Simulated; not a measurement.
Reaction (formal exchange of groups at a C–O bond): `CSCO` + `BC` → `CBCSC` + H₂O

Gas-phase electronic energies from the program, PBE0-D4/def2-TZVP geometries. CCSD(T)/CBS adds triple-zeta CCSD(T) − MP2 to the extrapolated MP2 energy (def2 sets, frozen cores). This one scheme is used for every species. Functionals use def2-TZVPP. B3LYP here is the variant with VWN-RPA as its local correlation; programs differ in this. HSE06 is defined as in plane-wave codes. Each species was taken in one conformer, which may not be the lowest.

`CSCO`:

Cartesian coordinates in Å:
```
C 1.231 0.433 0.819
S -0.517 0.138 1.123
C -0.961 -0.660 -0.430
O -0.857 0.163 -1.558
H 1.605 1.041 1.643
H 1.787 -0.506 0.789
H 1.367 0.976 -0.116
H -1.980 -1.033 -0.273
H -0.302 -1.512 -0.608
H -1.373 0.958 -1.389
```

`BC`:

```xyz
7

B     0.562    0.663    0.134
C    -0.422   -0.491   -0.180
H     1.739    0.459    0.232
H     0.161    1.772    0.351
H     0.007   -1.330   -0.730
H    -0.677   -0.887    0.820
H    -1.369   -0.185   -0.628
```

`CBCSC`:

Z-matrix (Å, degrees):
```
C
B 1 1.551
H 1 1.103 2 104.9
H 1 1.091 2 114.4 3 -116.0
H 1 1.093 2 114.4 3 115.3
C 2 1.564 1 124.6 3 -87.0
H 2 1.203 1 120.1 3 90.7
S 6 1.796 2 115.7 1 1.8
H 6 1.099 2 108.5 1 126.5
H 6 1.101 2 106.4 1 -121.0
C 8 1.796 6 100.2 2 -178.7
H 11 1.092 8 111.2 6 61.3
H 11 1.092 8 111.2 6 -61.1
H 11 1.091 8 107.3 6 -179.8
```

H₂O:

Cartesian coordinates in Å:
```
O -0.135 -0.185 0.315
H -0.173 0.756 0.129
H 0.308 -0.571 -0.444
```

| level | ΔE (kJ/mol) | difference from CCSD(T)/CBS |
| --- | --- | --- |
| LDA (SPW92) | -87.4 | 5.0 |
| PBE-D4 | -84.8 | 7.6 |
| revPBE-D4 | -85.3 | 7.1 |
| BLYP-D4 | -79.0 | 13.4 |
| r2SCAN-D4 | -85.4 | 7.0 |
| B97M-V | -86.9 | 5.5 |
| B3LYP-D4 | -82.1 | 10.3 |
| r2SCANh-D4 | -86.7 | 5.7 |
| r2SCAN0-D4 | -88.4 | 4.0 |
| HSE06-D4 | -88.0 | 4.4 |
| BHLYP-D4 | -83.3 | 9.1 |
| CAM-B3LYP-D4 | -81.1 | 11.3 |
| ωB97X-V | -81.0 | 11.4 |
| ωB97M-V | -85.9 | 6.5 |
| B2PLYP | -81.2 | 11.2 |
| PBE-QIDH | -89.6 | 2.8 |
| revPBE | -77.2 | 15.2 |
| BLYP | -70.6 | 21.8 |
| r2SCAN | -84.0 | 8.4 |
| B3LYP | -75.2 | 17.2 |
| r2SCANh | -85.2 | 7.2 |
| r2SCAN0 | -86.7 | 5.7 |
| HSE06 | -84.1 | 8.3 |
| BHLYP | -77.2 | 15.2 |
| CAM-B3LYP | -76.8 | 15.6 |
| LC-ωPBE | -85.5 | 6.9 |
| RPA@PBE/def2-TZVPP | -79.3 | 13.1 |
| HF/def2-SVP | -62.7 | 29.7 |
| MP2/def2-SVP | -78.1 | 14.3 |
| CCSD/def2-SVP | -71.5 | 20.9 |
| CCSD(T)/def2-SVP | -71.4 | 21.0 |
| HF/def2-TZVPP | -70.1 | 22.3 |
| MP2/def2-TZVPP | -94.2 | -1.8 |
| SCS-MP2/def2-TZVPP | -85.5 | 6.9 |
| CCSD/def2-TZVPP | -86.3 | 6.1 |
| CCSD(T)/def2-TZVPP | -87.2 | 5.2 |
| HF/def2-QZVPP | -70.7 | 21.7 |
| MP2/def2-QZVPP | -97.4 | -5.0 |
| HF/CBS(def2) | -70.8 | 21.6 |
| MP2/CBS(def2) | -99.4 | -7.0 |
| CCSD(T)/CBS | -92.4 | 0 |

Largest T1 diagnostic among the species: 0.011.

From BLYP to BHLYP (50 % exact exchange), in def2-TZVPP and without D4, ΔE moves by −6.6 kJ/mol. The D4 term adds −6.9 kJ/mol with B3LYP and −4.0 kJ/mol with PBE0; it sums over pairs of atoms, weighted by their polarisabilities, and B3LYP, whose exchange is more repulsive, gets the larger term. Leaving LDA and LC-ωPBE aside and taking each functional with its dispersion term where it has one, the values spread over 10.6 kJ/mol, from PBE-QIDH to BLYP-D4. LDA lies −7.0 kJ/mol from PBE without D4.

CCSD(T)/CBS has its own doubt, a few kJ/mol and more with outer-core shells, so smaller differences from it don't rank the levels.

Wall-clock times of runs on species here (3 to 14 atoms): revPBE-D4/def2-TZVPP single point (4 runs), 0.2 to 2.6 s each; PBE0-D4/def2-TZVPP single point (4 runs), 0.2 to 4.4 s each; r2SCAN-D4/def2-TZVPP single point (4 runs), 0.45 to 7 s each; r2SCAN0-D4/def2-TZVPP single point (4 runs), 0.4 to 6 s each; wB97M-V/def2-TZVPP single point (4 runs), 0.55 to 16 s each; PBE0-D4/def2-TZVP vibrational analysis (4 runs), 0.8 s to 3.9 min each. They ran on 2 to 4 threads of AMD EPYC 7B13 or Arm Neoverse V1 (where recorded). Some hosts were shared with other jobs. The program was a development build.
